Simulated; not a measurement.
# Molecular dynamics of C2H8AlNO

The input (input.yaml):

```yaml
crystal:
  periodic: [false, false, false]
  atoms:
    - { symbol: Al, position_ang: [0.3722, -0.6531, 1.0522] }
    - { symbol: "N", position_ang: [-0.6345, 1.0722, 0.0396] }
    - { symbol: C, position_ang: [-0.2104, 1.7864, -1.1453] }
    - { symbol: O, position_ang: [0.7898, 0.5437, 2.0648] }
    - { symbol: H, position_ang: [0.1308, 1.1471, 1.1435] }
    - { symbol: C, position_ang: [0.3479, -2.5042, 0.339] }
    - { symbol: H, position_ang: [-1.5902, 1.3063, 0.2787] }
    - { symbol: H, position_ang: [0.8345, 1.5483, -1.3479] }
    - { symbol: H, position_ang: [-0.2922, 2.873, -1.0144] }
    - { symbol: H, position_ang: [-0.7999, 1.5055, -2.0272] }
    - { symbol: H, position_ang: [-0.2422, -2.5848, -0.5772] }
    - { symbol: H, position_ang: [-0.0708, -3.1972, 1.0755] }
    - { symbol: H, position_ang: [1.365, -2.8431, 0.1187] }
magnetization:
  spin_polarized: true
basis:
  gaussian: { orbitals: STO-3G }
hamiltonian:
  xc: pbe0
md:
  timestep: 0.5
  n_steps: 150
  ensemble: nve
  temperature: 600.0
  initial_velocities: maxwell_boltzmann
  seed: 845062
```

Launched with:

```bash
$ dft run input.yaml --threads 1 --pin off --max-ram 2048MiB --backend cpu --events-out ev --progress --plain --runs-dir out
```

It starts from a rough guess of a transition structure, not a stationary point.

Output, in part (one step line in 6, the closing report, with atoms numbered from 0):

```
md step     0: t =     0.00 fs  T =   600.0 K  F+E_penalty+E_count = -12175.27742591 eV  E_kin = 0.853116 eV  conserved = -12174.42430991 eV  (26 SCF iters)
md step     6: t =     3.00 fs  T =   418.5 K  F+E_penalty+E_count = -12175.01312888 eV  E_kin = 0.595083 eV  conserved = -12174.41804623 eV  (31 SCF iters)
md step    12: t =     6.00 fs  T =   718.9 K  F+E_penalty+E_count = -12175.44566372 eV  E_kin = 1.022134 eV  conserved = -12174.42353010 eV  (29 SCF iters)
md step    18: t =     9.00 fs  T =   778.9 K  F+E_penalty+E_count = -12175.52900725 eV  E_kin = 1.107431 eV  conserved = -12174.42157637 eV  (29 SCF iters)
md step    24: t =    12.00 fs  T =   768.5 K  F+E_penalty+E_count = -12175.51194060 eV  E_kin = 1.092695 eV  conserved = -12174.41924583 eV  (29 SCF iters)
md step    30: t =    15.00 fs  T =   982.3 K  F+E_penalty+E_count = -12175.81801571 eV  E_kin = 1.396665 eV  conserved = -12174.42135034 eV  (29 SCF iters)
md step    36: t =    18.00 fs  T =  1185.1 K  F+E_penalty+E_count = -12176.10598738 eV  E_kin = 1.684992 eV  conserved = -12174.42099492 eV  (27 SCF iters)
md step    42: t =    21.00 fs  T =  1155.8 K  F+E_penalty+E_count = -12176.06379394 eV  E_kin = 1.643447 eV  conserved = -12174.42034651 eV  (31 SCF iters)
md step    48: t =    24.00 fs  T =  1210.0 K  F+E_penalty+E_count = -12176.14310056 eV  E_kin = 1.720504 eV  conserved = -12174.42259612 eV  (28 SCF iters)
md step    54: t =    27.00 fs  T =  1337.0 K  F+E_penalty+E_count = -12176.32262453 eV  E_kin = 1.900976 eV  conserved = -12174.42164879 eV  (27 SCF iters)
md step    60: t =    30.00 fs  T =  1408.3 K  F+E_penalty+E_count = -12176.42239131 eV  E_kin = 2.002386 eV  conserved = -12174.42000552 eV  (28 SCF iters)
md step    66: t =    33.00 fs  T =  1823.8 K  F+E_penalty+E_count = -12177.01868552 eV  E_kin = 2.593139 eV  conserved = -12174.42554688 eV  (26 SCF iters)
md step    72: t =    36.00 fs  T =  1881.8 K  F+E_penalty+E_count = -12177.09700659 eV  E_kin = 2.675710 eV  conserved = -12174.42129660 eV  (26 SCF iters)
md step    78: t =    39.00 fs  T =  1831.6 K  F+E_penalty+E_count = -12177.02527099 eV  E_kin = 2.604224 eV  conserved = -12174.42104725 eV  (27 SCF iters)
md step    84: t =    42.00 fs  T =  1742.7 K  F+E_penalty+E_count = -12176.90164651 eV  E_kin = 2.477917 eV  conserved = -12174.42372980 eV  (27 SCF iters)
md step    90: t =    45.00 fs  T =  1628.7 K  F+E_penalty+E_count = -12176.73742482 eV  E_kin = 2.315828 eV  conserved = -12174.42159726 eV  (26 SCF iters)
md step    96: t =    48.00 fs  T =  1595.3 K  F+E_penalty+E_count = -12176.69011712 eV  E_kin = 2.268342 eV  conserved = -12174.42177516 eV  (28 SCF iters)
md step   102: t =    51.00 fs  T =  1489.9 K  F+E_penalty+E_count = -12176.53984980 eV  E_kin = 2.118432 eV  conserved = -12174.42141737 eV  (28 SCF iters)
md step   108: t =    54.00 fs  T =  1392.5 K  F+E_penalty+E_count = -12176.40149029 eV  E_kin = 1.979910 eV  conserved = -12174.42158043 eV  (28 SCF iters)
md step   114: t =    57.00 fs  T =  1232.2 K  F+E_penalty+E_count = -12176.17383089 eV  E_kin = 1.752042 eV  conserved = -12174.42178896 eV  (27 SCF iters)
md step   120: t =    60.00 fs  T =  1096.9 K  F+E_penalty+E_count = -12175.97934523 eV  E_kin = 1.559571 eV  conserved = -12174.41977386 eV  (27 SCF iters)
md step   126: t =    63.00 fs  T =  1225.4 K  F+E_penalty+E_count = -12176.16614075 eV  E_kin = 1.742346 eV  conserved = -12174.42379425 eV  (28 SCF iters)
md step   132: t =    66.00 fs  T =  1196.2 K  F+E_penalty+E_count = -12176.12243186 eV  E_kin = 1.700761 eV  conserved = -12174.42167046 eV  (28 SCF iters)
md step   138: t =    69.00 fs  T =  1133.7 K  F+E_penalty+E_count = -12176.03385336 eV  E_kin = 1.612006 eV  conserved = -12174.42184703 eV  (28 SCF iters)
md step   144: t =    72.00 fs  T =  1034.0 K  F+E_penalty+E_count = -12175.89588435 eV  E_kin = 1.470150 eV  conserved = -12174.42573450 eV  (28 SCF iters)
md step   150: t =    75.00 fs  T =   805.2 K  F+E_penalty+E_count = -12175.56459120 eV  E_kin = 1.144940 eV  conserved = -12174.41965118 eV  (25 SCF iters)
Total energy: -12175.56461192 eV, -447.4437465940 hartree
Atom 0 at     0.192926    -0.116784     0.939940 Å, force    -0.684658    -2.555624    -1.635179 eV/Å
Atom 1 at    -0.937734     0.488346    -0.272519 Å, force     1.100877     5.301816    -2.797900 eV/Å
Atom 2 at    -0.259090     1.755606    -1.116034 Å, force    -1.751346    -1.756415    -0.305778 eV/Å
Atom 3 at     1.317818    -0.170254     2.110167 Å, force     2.240194     2.479525     4.314443 eV/Å
Atom 4 at     1.560218     0.497628     2.914952 Å, force    -0.987078    -1.165241    -2.642374 eV/Å
Atom 5 at     0.269733    -2.004524     0.648092 Å, force     1.433771    -0.341938     2.663445 eV/Å
Atom 6 at    -0.941062    -0.214804    -1.038846 Å, force    -0.113204    -0.870145    -0.138001 eV/Å
Atom 7 at    -0.062509     2.529382    -0.366860 Å, force     0.017254     0.459408    -0.050959 eV/Å
Atom 8 at    -0.959064     2.195708    -1.959206 Å, force     1.261130    -1.142917     2.102245 eV/Å
Atom 9 at     0.728897     1.509785    -1.637010 Å, force    -1.201181     0.020787     0.738573 eV/Å
Atom 10 at     0.983372    -2.422623    -0.065455 Å, force    -0.436659     0.079768    -0.495669 eV/Å
Atom 11 at    -0.602853    -2.629499     0.759315 Å, force    -0.781387    -0.155122    -0.864499 eV/Å
Atom 12 at     0.771266    -2.208278     1.633065 Å, force    -0.097712    -0.353900    -0.888347 eV/Å
Dipole moment:     0.212557     0.551743     0.194494 e Å
```

The run went to its last step. The conserved energy stayed within 0.52 meV per atom of its start (net change 0.36 meV per atom), so the integration is sound. The kinetic energy rose, since the run started high on the potential surface and went downhill. A run of 0.075 ps of so small a system gives no equilibrium averages. The orbitals were unrestricted but ended closed-shell. Limits of this set-up: minimal basis.

The planned step would form N2–H5 and break Al1–N2, O4–H5. These pairs go: N2–H5 1.35 → 4.05 Å, Al1–N2 2.24 → 1.76 Å, O4–H5 1.28 → 1.07 Å. In the last frame they stand as before the step (other bonds may differ from the relaxed reactants and products). Also parted: Al1–H5 1.82 → 2.48 Å. It ends as one piece, C2H8AlNO. Pairs count as bonded within 1.25 times the sum of covalent radii (0.12 Å more for H–H).

Last frame:

```xyz
13
Properties=species:S:1:pos:R:3
Al 0.193 -0.117 0.940
N -0.938 0.488 -0.273
C -0.259 1.756 -1.116
O 1.318 -0.170 2.110
H 1.560 0.498 2.915
C 0.270 -2.005 0.648
H -0.941 -0.215 -1.039
H -0.062 2.529 -0.367
H -0.959 2.196 -1.959
H 0.729 1.510 -1.637
H 0.983 -2.423 -0.066
H -0.603 -2.630 0.759
H 0.771 -2.208 1.633
```

Time of the run: 9.4 min on 1 thread of Arm Neoverse V1, on a shared host, peak memory 0.14 GiB.
